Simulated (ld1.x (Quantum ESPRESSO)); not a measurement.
## Scattering properties, PAW potential for thulium

thulium (Tm), PAW, made with ld1.x (Quantum ESPRESSO) 7.5 (PBEsol, fully relativistic). Core [Kr] 4d10 4f12, reference 5s2 5p6 5d1 6s1.5 6p0.5. Waves: 5s (bound): rcut 1.55, rcutus 1.95 bohr; 6s (bound): rcut 1.55, rcutus 1.95 bohr; 5p (bound): rcut 2.05, rcutus 2.20 bohr; 6p (bound): rcut 2.05, rcutus 2.20 bohr; 5d (bound): rcut 2.05, rcutus 2.30 bohr; 5d channel at 0.6 Ry: rcut 2.05, rcutus 2.30 bohr. Local part: all-electron potential smoothed inside 1.45 bohr (lloc = -1). Core correction: a·sin(br)/r model core, default radius (ld1.x builds one for every PAW set, though the input has nlcc=.false.). Augmentation charge: BESSEL, radius 1.70 bohr.

Open shells are filled in proportion to 2j + 1 (rel_dist='average').

The phase is arctan(r·u′/u) with u = r·R(r), unwrapped; energies in Ry, scanned from -6 to 5 Ry. A pole is an energy at which the radial function vanishes at the test radius. The pseudo phase is shifted by a multiple of π to meet the all-electron one at the reference energy, and phase errors are pseudo minus all-electron; the curves can meet again beyond the range given. Levels narrower than the energy grid can be missing from the lists of poles.

Question: For each channel, where are the poles, and over which energies does the pseudopotential scatter like the atom?

Answer:

```tsv
channel	radius (bohr)	reference energy (Ry)	poles, all-electron	poles, pseudo	unbroken range about the reference energy with phases within 0.05 rad	phase error 1 Ry above the reference energy (rad)
s	2.52	-0.36	-4.19, 3.85	-4.19, 3.48, 3.96	below 3.5	+0.006
p1/2	2.52	-0.14	-2.39	-2.39, 4.33	below 1.2	-0.015
p3/2	2.52	-0.11	-1.84	-1.84	below 1.8	-0.000
d3/2	2.52	-0.20	0.95	0.95	below 3.6	-0.000
d5/2	2.52	-0.18	1.05	1.05	below 3.7	-0.000
```

The ghost test of this file was not conclusive.

Phases in the p1/2 channel:

```tsv
E (Ry)	all-electron	pseudo
-6.00	1.389	1.378
-5.74	1.383	1.374
-5.48	1.376	1.369
-5.22	1.369	1.362
-4.96	1.361	1.354
-4.70	1.351	1.345
-4.44	1.339	1.333
-4.18	1.323	1.318
-3.92	1.303	1.298
-3.66	1.274	1.269
-3.40	1.226	1.220
-3.14	1.120	1.113
-2.88	0.657	0.645
-2.62	-1.251	-1.251
-2.36	-1.587	-1.588
-2.10	-1.682	-1.683
-1.84	-1.733	-1.734
-1.58	-1.769	-1.771
-1.32	-1.801	-1.802
-1.06	-1.832	-1.833
-0.80	-1.866	-1.866
-0.54	-1.904	-1.904
-0.28	-1.950	-1.950
-0.02	-2.010	-2.008
0.24	-2.089	-2.088
0.50	-2.203	-2.205
0.76	-2.377	-2.386
1.02	-2.655	-2.684
1.28	-3.072	-3.142
1.54	-3.547	-3.643
1.80	-3.916	-4.006
2.06	-4.151	-4.227
2.32	-4.299	-4.365
2.58	-4.398	-4.457
2.84	-4.468	-4.523
3.10	-4.520	-4.572
3.36	-4.560	-4.612
3.62	-4.593	-4.644
3.88	-4.620	-4.672
4.14	-4.642	-4.696
4.40	-4.662	-4.718
4.66	-4.680	-4.739
4.92	-4.696	-4.759
```

Run time: the run behind this took 8.3 s of wall time on one thread (processor not recorded).
